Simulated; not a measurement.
A nudged elastic band was laid between two geometries of C2H9FSSi2 (15 atoms, charge 0, multiplicity 1).

The calculation used RKS PBE-D4/STO-3G.

```
movable images  : 7
climbing image  : yes
spring          : 5.0 eV/Å²
optimiser       : quadratic models (default)
start path      : through a guess of the saddle point
force threshold : 0.05 eV/Å
iteration limit : 40
end points      : relaxed
```

Initial state:

```xyz
15
Properties=species:S:1:pos:R:3
C -0.049 -1.810 0.732
Si 0.634 -0.151 0.153
C 1.374 -0.337 -1.620
F 0.419 -0.586 -2.638
Si -0.956 1.456 0.202
S -1.642 1.727 2.213
H -0.456 -1.740 1.755
H -0.860 -2.162 0.073
H 0.738 -2.583 0.737
H 1.748 0.219 1.021
H 2.131 -1.170 -1.597
H 1.957 0.594 -1.864
H -0.428 2.711 -0.330
H -2.074 1.098 -0.669
H -2.557 2.683 1.860
```

Final state:

```xyz
15
Properties=species:S:1:pos:R:3
C -0.202 -1.642 0.515
Si 0.495 0.012 -0.102
C 1.581 -0.410 -1.646
F 0.852 -0.756 -2.815
Si -1.153 1.572 -0.598
S -1.517 1.790 1.773
H -0.761 -1.535 1.462
H -0.894 -2.087 -0.220
H 0.598 -2.380 0.698
H 1.491 0.387 0.909
H 2.279 -1.254 -1.380
H 2.249 0.469 -1.869
H -0.143 2.674 -0.436
H -2.195 0.611 1.977
H -2.701 2.498 1.758
```

(1) Which bonds break or form, and what moves?

(2) What energy profile does the band end with?

(3) What is the geometry of the highest image?

## Answers

(1) Bonds broken: Si5–H14. Bonds formed: S6–H14.

(2) The run converged. The highest image is number 5 of 0 to 8, 314.1 kJ/mol above the first end and 45.0 kJ/mol above the last; the last end lies 269.1 kJ/mol above the first. Neighbouring images differ by up to 1.9 eV, so the band resolves the path poorly. A vibrational analysis at the climbing image gives one clearly imaginary mode, 749i cm⁻¹: a first-order saddle point. The orbitals stay closed-shell, which can raise the energy where a bond breaks towards radicals; this wasn't checked here. Limits of this set-up: minimal basis.

| image | path coordinate (Å) | energy (kJ/mol) | Si5–H14 (Å) | S6–H14 (Å) |
| --- | --- | --- | --- | --- |
| 0 | 0.00 | 0.0 | 1.46 | 2.98 |
| 1 | 0.60 | 0.5 | 1.46 | 2.98 |
| 2 | 1.20 | 6.3 | 1.46 | 2.94 |
| 3 | 1.80 | 72.8 | 1.46 | 2.52 |
| 4 | 2.40 | 258.4 | 1.55 | 1.92 |
| 5 | 3.00 | 314.1 | 2.04 | 1.43 |
| 6 | 3.76 | 273.3 | 2.84 | 1.37 |
| 7 | 4.51 | 269.8 | 2.95 | 1.38 |
| 8 | 5.26 | 269.1 | 2.94 | 1.38 |

(3) 
```xyz
15
Properties=species:S:1:pos:R:3
C -0.070 -1.778 0.562
Si 0.501 -0.080 -0.049
C 1.550 -0.377 -1.647
F 0.800 -0.768 -2.788
Si -1.247 1.377 -0.429
S -1.757 1.515 2.027
H -0.597 -1.706 1.529
H -0.762 -2.251 -0.155
H 0.781 -2.465 0.703
H 1.484 0.387 0.933
H 2.329 -1.158 -1.426
H 2.125 0.562 -1.880
H -0.384 2.594 -0.308
H -2.702 1.247 0.993
H -2.072 2.850 1.964
```

Time of the run: 7.8 min on 1 thread of Arm Neoverse V2 (shared host), peak memory 0.11 GiB.
